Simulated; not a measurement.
Nudged elastic band run: C2H6ClGeN

input.yaml

```yaml
crystal:
  periodic: [false, false, false]
  atoms:
    - { symbol: "N", position_ang: [0.002638, 2.23744, 1.385924] }
    - { symbol: C, position_ang: [0.364175, 1.042571, 1.140681] }
    - { symbol: Ge, position_ang: [-0.67707, -0.330933, 0.157526] }
    - { symbol: C, position_ang: [0.425996, -1.072238, -1.314224] }
    - { symbol: Cl, position_ang: [1.912848, -1.847956, -0.631933] }
    - { symbol: H, position_ang: [-0.935981, 2.433098, 1.009446] }
    - { symbol: H, position_ang: [1.36331, 0.735752, 1.502615] }
    - { symbol: H, position_ang: [-1.085525, -1.495507, 1.082332] }
    - { symbol: H, position_ang: [-1.935565, 0.362321, -0.422031] }
    - { symbol: H, position_ang: [-0.119495, -1.837892, -1.882763] }
    - { symbol: H, position_ang: [0.749968, -0.283555, -2.006974] }
basis:
  gaussian: { orbitals: def2-SVP }
hamiltonian:
  xc: b3lyp
neb:
  order_check: false
  images: 7
  f_tol: 0.05
  max_iterations: 60
  optimiser: lbfgs
  climbing: immediate
  final_atoms:
    - { symbol: "N", position_ang: [0.36232447, 1.63208092, 1.55974136] }
    - { symbol: C, position_ang: [0.17795951, 1.4845897, 0.27874822] }
    - { symbol: Ge, position_ang: [-0.82408291, -0.14324716, -0.20551441] }
    - { symbol: C, position_ang: [0.3614119, -1.21134278, -1.37872093] }
    - { symbol: Cl, position_ang: [1.80512062, -1.79073449, -0.44937367] }
    - { symbol: H, position_ang: [0.04680887, 1.00073553, 2.31480143] }
    - { symbol: H, position_ang: [0.8869291, 2.4388132, 1.91286654] }
    - { symbol: H, position_ang: [-1.25486631, -1.04060418, 0.9992823] }
    - { symbol: H, position_ang: [-2.07565946, 0.26604736, -1.01654889] }
    - { symbol: H, position_ang: [-0.14987912, -2.09538231, -1.78271659] }
    - { symbol: H, position_ang: [0.72923233, -0.59785479, -2.21196637] }
  initial_path:
    images:
      - { positions_ang: [[0.002638, 2.23744, 1.385924], [0.364175, 1.042571, 1.140681], [-0.67707, -0.330933, 0.157526], [0.425996, -1.072238, -1.314224], [1.912848, -1.847956, -0.631933], [-0.935981, 2.433098, 1.009446], [1.36331, 0.735752, 1.502615], [-1.085525, -1.495507, 1.082332], [-1.935565, 0.362321, -0.422031], [-0.119495, -1.837892, -1.882763], [0.749968, -0.283555, -2.006974]] }
      - { positions_ang: [[0.01311514, 2.13988317, 1.4544899], [0.39185478, 1.05562569, 1.04740519], [-0.67461758, -0.30357095, 0.09487009], [0.44349879, -1.11336925, -1.32575983], [1.86411297, -1.91531165, -0.60219558], [-0.95068995, 2.29020507, 1.23859218], [1.35437446, 1.02985741, 1.46616808], [-1.10810316, -1.41217299, 1.05819855], [-1.8986799, 0.39683913, -0.51227493], [-0.14673398, -1.87289866, -1.87385171], [0.7771674, -0.35198596, -2.02504294]] }
      - { positions_ang: [[0.02359229, 2.04232633, 1.5230558], [0.41953457, 1.06868038, 0.95412939], [-0.67216517, -0.2762089, 0.03221417], [0.46100158, -1.15450051, -1.33729565], [1.81537794, -1.98266729, -0.57245816], [-0.96539889, 2.14731215, 1.46773836], [1.34543893, 1.32396282, 1.42972116], [-1.13068131, -1.32883898, 1.0340651], [-1.86179479, 0.43135726, -0.60251885], [-0.17397295, -1.90790532, -1.86494043], [0.80436681, -0.42041692, -2.04311188]] }
      - { positions_ang: [[0.03406943, 1.9447695, 1.5916217], [0.44721435, 1.08173508, 0.86085358], [-0.66971275, -0.24884686, -0.03044174], [0.47850438, -1.19563176, -1.34883148], [1.76664291, -2.05002294, -0.54272074], [-0.98010784, 2.00441922, 1.69688455], [1.33650339, 1.61806822, 1.39327424], [-1.15325947, -1.24550498, 1.00993165], [-1.82490969, 0.46587538, -0.69276278], [-0.20121193, -1.94291198, -1.85602914], [0.83156621, -0.48884789, -2.06118082]] }
      - { positions_ang: [[0.04454657, 1.84721267, 1.6601876], [0.47489413, 1.09478977, 0.76757777], [-0.66726033, -0.22148481, -0.09309766], [0.49600717, -1.23676302, -1.3603673], [1.71790788, -2.11737858, -0.51298332], [-0.99481679, 1.86152629, 1.92603073], [1.32756786, 1.91217363, 1.35682732], [-1.17583762, -1.16217097, 0.9857982], [-1.78802459, 0.50039351, -0.78300671], [-0.22845091, -1.97791864, -1.84711786], [0.85876562, -0.55727885, -2.07924976]] }
      - { positions_ang: [[0.12399104, 1.79342973, 1.63507604], [0.40066048, 1.19223975, 0.64537039], [-0.70646597, -0.2019254, -0.12120185], [0.46235835, -1.23040796, -1.36495571], [1.73971106, -2.03571756, -0.49708091], [-0.73441037, 1.6463286, 2.0232234], [1.21740817, 2.04383353, 1.49583712], [-1.19559479, -1.13177927, 0.98916922], [-1.85993331, 0.44180697, -0.84139226], [-0.20880796, -2.00728456, -1.83101754], [0.8263823, -0.56742283, -2.11242891]] }
      - { positions_ang: [[0.20343552, 1.73964679, 1.60996448], [0.32642682, 1.28968973, 0.523163], [-0.74567162, -0.18236599, -0.14930604], [0.42870954, -1.2240529, -1.36954412], [1.76151425, -1.95405654, -0.48117849], [-0.47400396, 1.43113091, 2.12041608], [1.10724848, 2.17549342, 1.63484693], [-1.21535196, -1.10138757, 0.99254025], [-1.93184203, 0.38322044, -0.8997778], [-0.18916501, -2.03665047, -1.81491722], [0.79399897, -0.57756682, -2.14560807]] }
      - { positions_ang: [[0.28287999, 1.68586385, 1.58485292], [0.25219317, 1.38713971, 0.40095561], [-0.78487726, -0.16280658, -0.17741022], [0.39506072, -1.21769784, -1.37413252], [1.78331743, -1.87239551, -0.46527608], [-0.21359754, 1.21593322, 2.21760876], [0.99708879, 2.30715331, 1.77385673], [-1.23510914, -1.07099588, 0.99591128], [-2.00375074, 0.3246339, -0.95816335], [-0.16952206, -2.06601639, -1.7988169], [0.76161565, -0.58771081, -2.17878722]] }
      - { positions_ang: [[0.36232447, 1.63208092, 1.55974136], [0.17795951, 1.4845897, 0.27874822], [-0.82408291, -0.14324716, -0.20551441], [0.3614119, -1.21134278, -1.37872093], [1.80512062, -1.79073449, -0.44937367], [0.04680887, 1.00073553, 2.31480143], [0.8869291, 2.4388132, 1.91286654], [-1.25486631, -1.04060418, 0.9992823], [-2.07565946, 0.26604736, -1.01654889], [-0.14987912, -2.09538231, -1.78271659], [0.72923233, -0.59785479, -2.21196637]] }
```

Command:

```bash
$ dft run input.yaml --threads 2 --pin off --max-ram 3072MiB --backend cpu --events-out ev --progress --plain --runs-dir out
```

Output, in part (warnings, iteration lines, the closing report on the highest movable image, with atoms numbered from 0):

```
NEB end point (image 0): max|allowed force component| = 6.655e-3 eV/Å (the criterion of neb.relax_end_points is 1.000e-2)
NEB end point (image 8): max|allowed force component| = 1.575e-2 eV/Å (the criterion of neb.relax_end_points is 1.000e-2)
NEB iter   1: max|band force component| = 1.129e1 eV/Å  barrier→ = 4.5130 eV  barrier← = 3.1313 eV  CI = image 5  Δτ_max = 0.1810 Å  (250 SCF iters)
NEB iter   2: max|band force component| = 6.520e0 eV/Å  barrier→ = 3.9885 eV  barrier← = 2.6067 eV  CI = image 5  Δτ_max = 0.0631 Å  (231 SCF iters)
NEB iter   3: max|band force component| = 4.075e0 eV/Å  barrier→ = 3.5736 eV  barrier← = 2.1919 eV  CI = image 5  Δτ_max = 0.0909 Å  (221 SCF iters)
NEB iter   4: max|band force component| = 3.935e0 eV/Å  barrier→ = 3.3577 eV  barrier← = 1.9760 eV  CI = image 5  Δτ_max = 0.0482 Å  (220 SCF iters)
NEB iter   5: max|band force component| = 2.171e0 eV/Å  barrier→ = 3.2936 eV  barrier← = 1.9119 eV  CI = image 5  Δτ_max = 0.1583 Å  (224 SCF iters)
NEB iter   6: max|band force component| = 2.178e0 eV/Å  barrier→ = 3.4225 eV  barrier← = 2.0408 eV  CI = image 5  Δτ_max = 0.0336 Å  (220 SCF iters)
NEB iter   7: max|band force component| = 1.162e0 eV/Å  barrier→ = 3.4852 eV  barrier← = 2.1035 eV  CI = image 5  Δτ_max = 0.0562 Å  (221 SCF iters)
NEB iter   8: max|band force component| = 1.568e0 eV/Å  barrier→ = 3.5987 eV  barrier← = 2.2169 eV  CI = image 5  Δτ_max = 0.0263 Å  (225 SCF iters)
NEB iter   9: max|band force component| = 1.122e0 eV/Å  barrier→ = 3.5979 eV  barrier← = 2.2162 eV  CI = image 5  Δτ_max = 0.0297 Å  (220 SCF iters)
NEB iter  10: max|band force component| = 1.008e0 eV/Å  barrier→ = 3.5961 eV  barrier← = 2.2144 eV  CI = image 5  Δτ_max = 0.0834 Å  (218 SCF iters)
NEB iter  11: max|band force component| = 1.192e0 eV/Å  barrier→ = 3.5781 eV  barrier← = 2.1964 eV  CI = image 5  Δτ_max = 0.0207 Å  (223 SCF iters)
NEB iter  12: max|band force component| = 1.217e0 eV/Å  barrier→ = 3.5774 eV  barrier← = 2.1957 eV  CI = image 5  Δτ_max = 0.0250 Å  (228 SCF iters)
NEB iter  13: max|band force component| = 1.058e0 eV/Å  barrier→ = 3.5769 eV  barrier← = 2.1952 eV  CI = image 5  Δτ_max = 0.0078 Å  (216 SCF iters)
NEB iter  14: max|band force component| = 4.859e-1 eV/Å  barrier→ = 3.5766 eV  barrier← = 2.1949 eV  CI = image 5  Δτ_max = 0.0127 Å  (184 SCF iters)
NEB iter  15: max|band force component| = 4.371e-1 eV/Å  barrier→ = 3.5753 eV  barrier← = 2.1936 eV  CI = image 5  Δτ_max = 0.0323 Å  (190 SCF iters)
NEB iter  16: max|band force component| = 7.810e-1 eV/Å  barrier→ = 3.5706 eV  barrier← = 2.1889 eV  CI = image 5  Δτ_max = 0.0168 Å  (211 SCF iters)
NEB iter  17: max|band force component| = 8.227e-1 eV/Å  barrier→ = 3.5697 eV  barrier← = 2.1879 eV  CI = image 5  Δτ_max = 0.0172 Å  (209 SCF iters)
NEB iter  18: max|band force component| = 9.131e-1 eV/Å  barrier→ = 3.5688 eV  barrier← = 2.1871 eV  CI = image 5  Δτ_max = 0.0192 Å  (207 SCF iters)
NEB iter  19: max|band force component| = 1.041e0 eV/Å  barrier→ = 3.5680 eV  barrier← = 2.1863 eV  CI = image 5  Δτ_max = 0.0220 Å  (204 SCF iters)
NEB iter  20: max|band force component| = 1.195e0 eV/Å  barrier→ = 3.5672 eV  barrier← = 2.1855 eV  CI = image 5  Δτ_max = 0.0230 Å  (203 SCF iters)
NEB iter  21: max|band force component| = 1.556e0 eV/Å  barrier→ = 3.5664 eV  barrier← = 2.1847 eV  CI = image 5  Δτ_max = 0.0324 Å  (202 SCF iters)
NEB iter  22: max|band force component| = 1.788e0 eV/Å  barrier→ = 3.5657 eV  barrier← = 2.1840 eV  CI = image 5  Δτ_max = 0.0159 Å  (203 SCF iters)
NEB iter  23: max|band force component| = 2.422e-1 eV/Å  barrier→ = 3.5657 eV  barrier← = 2.1840 eV  CI = image 5  Δτ_max = 0.0023 Å  (175 SCF iters)
NEB iter  24: max|band force component| = 2.370e-1 eV/Å  barrier→ = 3.5653 eV  barrier← = 2.1836 eV  CI = image 5  Δτ_max = 0.0221 Å  (153 SCF iters)
NEB iter  25: max|band force component| = 7.717e-1 eV/Å  barrier→ = 3.5613 eV  barrier← = 2.1796 eV  CI = image 5  Δτ_max = 0.0167 Å  (207 SCF iters)
NEB iter  26: max|band force component| = 9.050e-1 eV/Å  barrier→ = 3.5608 eV  barrier← = 2.1791 eV  CI = image 5  Δτ_max = 0.0181 Å  (178 SCF iters)
NEB iter  27: max|band force component| = 1.184e0 eV/Å  barrier→ = 3.5604 eV  barrier← = 2.1786 eV  CI = image 5  Δτ_max = 0.0097 Å  (173 SCF iters)
NEB iter  28: max|band force component| = 1.622e-1 eV/Å  barrier→ = 3.5604 eV  barrier← = 2.1786 eV  CI = image 5  Δτ_max = 0.0012 Å  (159 SCF iters)
NEB iter  29: max|band force component| = 1.589e-1 eV/Å  barrier→ = 3.5601 eV  barrier← = 2.1784 eV  CI = image 5  Δτ_max = 0.0383 Å  (150 SCF iters)
NEB iter  30: max|band force component| = 9.639e-1 eV/Å  barrier→ = 3.5539 eV  barrier← = 2.1722 eV  CI = image 5  Δτ_max = 0.0160 Å  (216 SCF iters)
NEB iter  31: max|band force component| = 9.681e-1 eV/Å  barrier→ = 3.5537 eV  barrier← = 2.1720 eV  CI = image 5  Δτ_max = 0.0082 Å  (173 SCF iters)
NEB iter  32: max|band force component| = 8.727e-2 eV/Å  barrier→ = 3.5537 eV  barrier← = 2.1720 eV  CI = image 5  Δτ_max = 0.0007 Å  (160 SCF iters)
NEB iter  33: max|band force component| = 8.592e-2 eV/Å  barrier→ = 3.5536 eV  barrier← = 2.1719 eV  CI = image 5  Δτ_max = 0.0141 Å  (148 SCF iters)
NEB iter  34: max|band force component| = 3.722e-1 eV/Å  barrier→ = 3.5517 eV  barrier← = 2.1700 eV  CI = image 5  Δτ_max = 0.0085 Å  (188 SCF iters)
NEB iter  35: max|band force component| = 4.336e-1 eV/Å  barrier→ = 3.5516 eV  barrier← = 2.1698 eV  CI = image 5  Δτ_max = 0.0096 Å  (166 SCF iters)
NEB iter  36: max|band force component| = 5.523e-1 eV/Å  barrier→ = 3.5514 eV  barrier← = 2.1697 eV  CI = image 5  Δτ_max = 0.0047 Å  (167 SCF iters)
NEB iter  37: max|band force component| = 6.014e-2 eV/Å  barrier→ = 3.5514 eV  barrier← = 2.1697 eV  CI = image 5  Δτ_max = 0.0006 Å  (151 SCF iters)
NEB iter  38: max|band force component| = 5.950e-2 eV/Å  barrier→ = 3.5514 eV  barrier← = 2.1696 eV  CI = image 5  Δτ_max = 0.0093 Å  (145 SCF iters)
NEB iter  39: max|band force component| = 3.469e-1 eV/Å  barrier→ = 3.5502 eV  barrier← = 2.1685 eV  CI = image 5  Δτ_max = 0.0074 Å  (179 SCF iters)
NEB iter  40: max|band force component| = 4.374e-1 eV/Å  barrier→ = 3.5501 eV  barrier← = 2.1684 eV  CI = image 5  Δτ_max = 0.0086 Å  (164 SCF iters)
NEB iter  41: max|band force component| = 5.187e-1 eV/Å  barrier→ = 3.5500 eV  barrier← = 2.1683 eV  CI = image 5  Δτ_max = 0.0045 Å  (165 SCF iters)
NEB iter  42: max|band force component| = 5.211e-2 eV/Å  barrier→ = 3.5501 eV  barrier← = 2.1683 eV  CI = image 5  Δτ_max = 0.0005 Å  (147 SCF iters)
NEB iter  43: max|band force component| = 5.188e-2 eV/Å  barrier→ = 3.5500 eV  barrier← = 2.1683 eV  CI = image 5  Δτ_max = 0.0159 Å  (143 SCF iters)
NEB iter  44: max|band force component| = 3.763e-1 eV/Å  barrier→ = 3.5484 eV  barrier← = 2.1667 eV  CI = image 5  Δτ_max = 0.0072 Å  (182 SCF iters)
NEB iter  45: max|band force component| = 4.506e-1 eV/Å  barrier→ = 3.5484 eV  barrier← = 2.1667 eV  CI = image 5  Δτ_max = 0.0092 Å  (164 SCF iters)
NEB iter  46: max|band force component| = 5.305e-1 eV/Å  barrier→ = 3.5484 eV  barrier← = 2.1667 eV  CI = image 5  Δτ_max = 0.0047 Å  (164 SCF iters)
NEB iter  47: max|band force component| = 4.416e-2 eV/Å  barrier→ = 3.5484 eV  barrier← = 2.1667 eV  CI = image 5  Δτ_max = 0.0000 Å  (345 SCF iters)
Total energy: -72686.00405397 eV, -2671.1613806401 hartree
Atom 0 at     0.067041     1.961606     1.678017 Å, force    -0.004607     0.024043     0.014592 eV/Å
Atom 1 at     0.479947     1.151694     0.726916 Å, force    -0.014343     0.022086     0.010665 eV/Å
Atom 2 at    -0.656846    -0.264267    -0.092692 Å, force     0.013361     0.014688     0.007379 eV/Å
Atom 3 at     0.415335    -1.268586    -1.412639 Å, force     0.009233    -0.004030    -0.000133 eV/Å
Atom 4 at     1.775609    -2.125867    -0.584655 Å, force    -0.000308    -0.012683    -0.004486 eV/Å
Atom 5 at    -0.858977     1.936166     2.163099 Å, force    -0.005019     0.006372     0.035506 eV/Å
Atom 6 at     1.222409     1.976648     1.458952 Å, force     0.020287    -0.017024    -0.032113 eV/Å
Atom 7 at    -1.195478    -1.238807     0.982170 Å, force    -0.009200    -0.018175    -0.008151 eV/Å
Atom 8 at    -1.853315     0.421919    -0.806226 Å, force    -0.009049    -0.018611    -0.026873 eV/Å
Atom 9 at    -0.183866    -2.023013    -1.940179 Å, force    -0.007048     0.002881     0.002016 eV/Å
Atom 10 at     0.853440    -0.584391    -2.152165 Å, force     0.006692     0.000454     0.001597 eV/Å
Dipole moment:    -0.398525     0.157727     0.021558 e Å
```

It converged. Neighbouring images differ by up to 2.4 eV, so the band resolves the path poorly. The order of the stationary point at the top wasn't checked. The orbitals stay closed-shell, which can raise the energy where a bond breaks towards radicals; this wasn't checked here.

Final band (atoms are numbered from 1 in the order of the input):

| image | path coordinate (Å) | energy (eV) | C2–H7 (Å) | N1–H7 (Å) |
| --- | --- | --- | --- | --- |
| 0 | 0.00 | 0.00 | 1.11 | 2.03 |
| 1 | 0.57 | 0.01 | 1.11 | 2.03 |
| 2 | 1.15 | 0.03 | 1.11 | 2.03 |
| 3 | 1.73 | 0.06 | 1.10 | 2.01 |
| 4 | 2.30 | 1.15 | 1.11 | 1.66 |
| 5 | 2.88 | 3.55 | 1.33 | 1.18 |
| 6 | 3.61 | 1.58 | 1.93 | 1.02 |
| 7 | 4.34 | 1.43 | 2.02 | 1.03 |
| 8 | 5.07 | 1.38 | 2.02 | 1.03 |

Time of the run: 8.9 min on 2 threads of AMD EPYC 9R45 96-Core Processor (Zen 5), with other jobs on the host, peak memory 0.37 GiB.
